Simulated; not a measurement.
Reactions of F2Ge, SMILES `[F][Ge][F]`.

Gas-phase electronic energies from the program, PBE0-D4/def2-TZVP geometries. CCSD(T)/CBS adds triple-zeta CCSD(T) − MP2 to the extrapolated MP2 energy (def2 sets, frozen cores). This one scheme is used for every species. def2 core potentials past Kr. For Cd, Ge, I, Mg outer-core shells are correlated without core-valence functions, which leaves a few kJ/mol of doubt a bond. Scalar relativity is left out up to krypton. Each species was taken in one conformer, which may not be the lowest.

(1) Order these by ΔE at CCSD(T)/CBS, lowest first. (Estimate.)
A. `[F][Ge][F]` + `COB(O)O[SiH3]` → `C[O][Ge][F]` + `OB(F)O[SiH3]`
B. `[F][Ge][F]` + NH₃ → `[NH2][Ge][F]` + H–F
C. `[F][Ge][F]` + `C=N[SiH2]O[SiH3]` → `[F][Ge][O][SiH3]` + `C=N[SiH2]F`
D. `[F][Ge][F]` + `C[S][Cd][N](C)C` → `C[N](C)[Ge][F]` + `C[S][Cd][F]`
E. `[F][Ge][F]` + `[CH3][GeH]([SH])[Cl]` → `[F][Ge][SH]` + `[CH3][GeH]([F])[Cl]`
F. `[F][Ge][F]` + `[SiH3][O][Mg][N]([SiH3])[SiH3]` → `[F][Ge][N]([SiH3])[SiH3]` + `[F][Mg][O][SiH3]`
G. `[F][Ge][F]` + `C[Si](O)([SiH3])S` → `[F][Ge][SH]` + `C[Si](O)(F)[SiH3]`
H. `[F][Ge][F]` + `CC(C)I` → `C[CH](C)[Ge][F]` + `FI`

Largest T1 diagnostic: 0.015, for `C[O][Ge][F]`.

## Answers

(1) G (-53.9 kJ/mol), F (-41.9 kJ/mol), D (-30.9 kJ/mol), C (-14.2 kJ/mol), A (-5.1 kJ/mol), E (+10.9 kJ/mol), B (+46.2 kJ/mol), H (+283.4 kJ/mol).

Wall times of runs on species here: PBE0-D4/def2-TZVP vibrational analysis (22 runs), 1.2 s to 4.2 min each. They ran on 2 to 8 threads of various AMD EPYC, Arm Neoverse and Intel Xeon processors (where recorded), plus one NVIDIA H100 GPU for 3 of the runs. Some shared hosts and GPUs; development build.
